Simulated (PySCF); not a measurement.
Stepwise substitution at one centre (Ga OH-H). Gas-phase values, no solvent. One relaxed conformer stands for each flexible species; it need not be the lowest. Strings in code marks are SMILES.

The T1 excitation (TDA) from two functionals at the same geometries (CAM-B3LYP-D3(BJ)/def2-TZVP), both in PySCF: PBE-D3(BJ)/def2-TZVP and CAM-B3LYP-D3(BJ)/def2-TZVP. Excitations are Tamm–Dancoff values on a coarser integration grid. The basis has no diffuse functions, so Rydberg states are missing or too high.

```
species                                                                               CAM-B3LYP-D3(BJ)/def2-TZVP (eV)
------------------------------------------------------------------------------------  -------------------------------
0 of 3 OH replaced by H                                                                                          6.08
1 of 3 OH replaced by H (`[OH][GaH][OH]` (H–O–Ga–O torsion 0°, O–Ga–O–H torsion 0°))                             6.44
2 of 3 OH replaced by H                                                                                          5.41
```

Task: What does PBE-D3(BJ)/def2-TZVP give for each?

Result: 
- 0 of 3 OH replaced by H: 5.12
- 1 of 3 OH replaced by H (`[OH][GaH][OH]` (H–O–Ga–O torsion 0°, O–Ga–O–H torsion 0°)): 5.54
- 2 of 3 OH replaced by H: 4.95
Over these rows, drawn at random from the members with no instability flagged (it was tested for open shells, ions and some series alone), PBE minus CAM-B3LYP-D3(BJ): mean -0.77 eV, from -0.96 eV to -0.46 eV.
